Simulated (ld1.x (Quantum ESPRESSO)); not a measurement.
radon (Rn) TM semilocal: all-electron and pseudo phase curves

| Property | Result |
| --- | --- |
| Element | radon (Rn) |
| Generator | ld1.x (Quantum ESPRESSO) 7.5 |
| Type | norm-conserving Troullier–Martins (semilocal form) |
| Functional | PBEsol |
| Relativity | scalar-relativistic |
| Frozen core | [Xe] 4f14 5d10 |
| Valence charge | 8 |
| Reference configuration | 6s2 6p6 |
| Partial waves | 6s (bound): rc 1.50 bohr; 6d channel at 0.05 Ry: rc 1.80 bohr; 6p (bound): rc 2.20 bohr |
| Local potential | the p channel |
| Core correction | none |

The phase is arctan(r·u′/u) with u = r·R(r), unwrapped; energies in Ry, scanned from -4 to 5 Ry. A pole is an energy at which the radial function vanishes at the test radius. The pseudo phase is shifted by a multiple of π to meet the all-electron one at the reference energy, and phase errors are pseudo minus all-electron; the curves can meet again beyond the range given. Levels narrower than the energy grid can be missing from the lists of poles.

```
channel  radius (bohr)  reference energy (Ry)  poles, all-electron  poles, pseudo  unbroken range about the reference energy with phases within 0.05 rad  phase error 1 Ry above the reference energy (rad)
      s           2.40                  -1.61                -0.46          -0.48                                                              below 1.7                                             -0.003
      p           2.40                  -0.57                 1.68           1.59                                                              below 3.7                                             -0.004
      d           2.40                   0.05          -3.32, 4.89           0.28                                                            -2.6 to 0.2                                             -2.780
```

Phases in the p channel:

```json
{"E (Ry)": "-4.00", "all-electron": "1.316", "pseudo": "1.315"}
{"E (Ry)": "-3.52", "all-electron": "1.290", "pseudo": "1.288"}
{"E (Ry)": "-3.04", "all-electron": "1.252", "pseudo": "1.250"}
{"E (Ry)": "-2.56", "all-electron": "1.198", "pseudo": "1.196"}
{"E (Ry)": "-2.08", "all-electron": "1.109", "pseudo": "1.106"}
{"E (Ry)": "-1.60", "all-electron": "0.938", "pseudo": "0.934"}
{"E (Ry)": "-1.12", "all-electron": "0.518", "pseudo": "0.515"}
{"E (Ry)": "-0.64", "all-electron": "-0.429", "pseudo": "-0.429"}
{"E (Ry)": "-0.16", "all-electron": "-1.085", "pseudo": "-1.087"}
{"E (Ry)": "0.32", "all-electron": "-1.335", "pseudo": "-1.339"}
{"E (Ry)": "0.80", "all-electron": "-1.456", "pseudo": "-1.461"}
{"E (Ry)": "1.28", "all-electron": "-1.528", "pseudo": "-1.535"}
{"E (Ry)": "1.76", "all-electron": "-1.579", "pseudo": "-1.589"}
{"E (Ry)": "2.24", "all-electron": "-1.619", "pseudo": "-1.633"}
{"E (Ry)": "2.72", "all-electron": "-1.655", "pseudo": "-1.676"}
{"E (Ry)": "3.20", "all-electron": "-1.691", "pseudo": "-1.721"}
{"E (Ry)": "3.68", "all-electron": "-1.729", "pseudo": "-1.778"}
{"E (Ry)": "4.16", "all-electron": "-1.775", "pseudo": "-1.858"}
{"E (Ry)": "4.64", "all-electron": "-1.835", "pseudo": "-1.999"}
```

Time and hardware: the calculation behind this took 3.9 s on one thread (processor not recorded).
